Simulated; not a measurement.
Reactions of `[CH3][GeH]([F])[F]`.

Isolated molecules relaxed with PBE0-D4/def2-TZVP; ΔE leaves out vibrations. CCSD(T)/CBS adds triple-zeta CCSD(T) − MP2 to the extrapolated MP2 energy (def2 sets, frozen cores). This one scheme is used for every species, atoms too. No spin–orbit coupling; open shells (•) take unrestricted orbitals. Elements past krypton have def2 core potentials. For Ge, I outer-core shells are correlated without core-valence functions, so the limit isn't a true one: a few kJ/mol of doubt a bond, and 10 to 20 or more in all where bonds break to atoms. Scalar relativity is left out up to krypton. Each species was taken in one conformer, which may not be the lowest.

```tsv
reaction	MP2/CBS(def2) (kJ/mol)
`[CH3][GeH]([F])[F]` + `C=C(I)NC` → `C[NH][GeH]([F])[F]` + `C=C(C)I`	-20
`[CH3][GeH]([F])[F]` + `C[S][GeH]` → `[CH3][Ge]([CH3])([F])[F]` + `[SH][GeH]`	-46
`[CH3][GeH]([F])[F]` + H• → `[CH3][Ge]([F])[F]`• + H₂	-64
`[CH3][GeH]([F])[F]` + `NB(Cl)CO` → `[CH3][Ge]([OH])([F])[F]` + `CB(N)Cl`	-167
`[CH3][GeH]([F])[F]` + SiH₄ → `[CH3][GeH]([F])[SiH3]` + H–F	65
`[CH3][GeH]([F])[F]` + `CCOCC` → `CC[O][GeH]([F])[F]` + `CCC`	-71
```

Q: Give the CCSD(T)/CBS values in the same order. (An estimate is asked.)

A: The calculation gave: -23, -49, -75, -158, 64, -66 kJ/mol.

Largest T1 diagnostic: 0.015, for `C[S][GeH]`.

Wall times of runs on species here: PBE0-D4/def2-TZVP vibrational analysis (15 runs), 0.15 s to 2.6 min each. They ran on 2 to 4 threads of various AMD EPYC, Arm Neoverse and Intel Xeon processors (where recorded), plus one NVIDIA H100 GPU for one of the runs. Some shared hosts and GPUs; development build.
